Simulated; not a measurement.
Bi II, configuration [Hg] 6p2. Method: scalar-relativistic Kohn-Sham, r2SCAN, spin-polarised, spherical densities, finite nucleus; open shells are filled with parallel spins first (spin-orbit coupling, left out, can overturn this in heavy ions); meta-GGA in the generalised Kohn-Sham scheme; Fermi nuclear charge, rms radius 5.5211 fm; computed with a radial shooting solver on a logarithmic mesh with Libxc functionals.

X-ray form factor f0, the Fourier transform of the density (f0(0) = 82):

sin(theta)/lambda (1/angstrom)  f0 (electrons)
0.05                                    80.932
0.1                                     78.108
0.15                                    74.325
0.2                                     70.257
0.25                                    66.254
0.3                                     62.446
0.4                                     55.544
0.5                                     49.634
0.6                                     44.659
0.8                                     36.830
1                                       30.756
1.25                                    24.758
1.5                                     20.371
2                                       15.430

Cost: the run behind this took 0.26 s (wall time) on one thread of AMD EPYC 7R43. The host was shared with other jobs, which can slow a run.
